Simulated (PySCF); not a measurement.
```xyz
10

N      0.7863     1.9410    -0.7866
Si     0.4683     0.5044    -0.1237
N      1.7634    -0.5757     0.0940
Si    -1.5256    -0.5039     0.6179
H      0.0237     2.6027    -0.9316
H      2.7155    -0.3453    -0.1750
H      1.6647    -1.4819     0.5354
H     -2.3617    -0.8786    -0.5640
H     -2.2854     0.4730     1.4551
H     -1.2493    -1.7358     1.4246
```

Charge 0, multiplicity 1.

Give the Mulliken and meta-Löwdin atomic charges from PBE-D3(BJ)/def2-TZVP run with PySCF 2.14.0.


```csv
atom,Mulliken (e),meta-Löwdin (e)
N1,-0.53,-0.75
Si2,0.43,0.73
N3,-0.54,-0.69
Si4,-0.04,0.12
H5,0.21,0.23
H6,0.24,0.25
H7,0.24,0.25
H8,0.00,-0.05
H9,0.00,-0.05
H10,-0.01,-0.06
```
